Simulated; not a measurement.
Harmonic frequencies (cm⁻¹) at PBE0-D4/def2-TZVP from the program: 65, 113, 148, 257, 328, 356, 378, 490, 575, 697, 835, 871, 1073, 1915, 2260.

Question: Which molecule is it?
A. `F[Si@H]1[O][Sn@H]1[Cl]`
B. `N=C(N)Cl`
C. `[OH][AlH][AlH2]`
D. `OP(O)[SeH]`

Answer: A.

Wall times of runs on species here: PBE0-D4/def2-TZVP vibrational analysis (4 runs), 54 s to 2.4 min each. They ran on 2 to 4 threads of Arm Neoverse V2 or Intel Xeon Platinum 8581C (where recorded). Some shared hosts; development build.
